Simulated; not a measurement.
Two structures of CH6AlNS, closed shell, reached by relaxing down either side of one saddle point (PBE0-D4/def2-TZVP). Energies are electronic, without zero-point energy. Program: an electronic-structure code. Basis: def2-TZVPP and def2-QZVPP. Cores are frozen in the correlated methods. Extrapolation: Hartree–Fock as exp(−7.88 √X), correlation as X^−2.97. First:

```
10
angstrom
Al -1.2874 0.8612 0.2012
N 0.2060 0.1453 0.8135
C 1.1993 -0.6844 0.1699
S -1.9240 0.5634 -1.8718
H -0.8636 -0.1966 -2.1948
H -2.1795 1.7336 1.1639
H 0.4383 0.3248 1.7798
H 2.1909 -0.2171 0.1619
H 1.2957 -1.6660 0.6483
H 0.9244 -0.8644 -0.8719
```

Second:

Al1  (-1.638, 0.596, -0.035)
N2  (0.391, 0.537, -0.009)
C3  (0.921, -0.827, 0.176)
S4  (-2.214, 0.620, -1.986)
H5  (0.587, 0.860, -0.957)
H6  (-2.002, 0.558, 1.507)
H7  (0.835, 1.180, 0.640)
H8  (2.006, -0.860, 0.072)
H9  (0.645, -1.189, 1.167)
H10  (0.469, -1.475, -0.575)
(Å)

**Question.** Which bonds change from the first to the second?

**Answer.** CH₆AlNS ([CH3][NH][AlH][SH]) → CH₅N ([CH3][NH2]) + AlHS ([AlH][S]) (still joined by a long Al–N bond); bonds formed: N2–H5; bonds broken: S4–H5; bonds weakened to dative contacts: Al1–N2.

**Question.** Give the saddle point's structure and its height above each. (To be estimated.)

**Answer.** The calculation gives: 1.353 eV above the first and 0.826 eV above the second (CCSD(T) at an estimated basis limit (MP2 extrapolated from triple and quadruple zeta, plus CCSD(T) − MP2 in triple zeta)).
```xyz
10
angstrom
Al -1.5543 0.6120 0.1316
N 0.3271 0.4426 0.0924
C 1.0104 -0.8371 0.2446
S -1.6125 0.9697 -1.9389
H -0.1745 0.7248 -1.2030
H -2.4522 0.4475 1.4152
H 0.8938 1.2038 0.4483
H 2.0234 -0.7959 -0.1631
H 1.0730 -1.1643 1.2876
H 0.4658 -1.6031 -0.3147
```

No T1 diagnostic of these runs exceeds 0.016.

Labels in which every atom is bracketed show which atoms are joined, not bond orders.

For scale, one of the runs: CCSD(T)/def2-TZVPP, 230 basis functions, launched by `dft run in.yaml --threads 4 --pin off --events-out ev --progress --plain --max-ram 9574MiB`. Hardware: 4 CPU threads of an Arm Neoverse V1, shared host. Wall time 59 s; peak host memory 3.7 GiB.
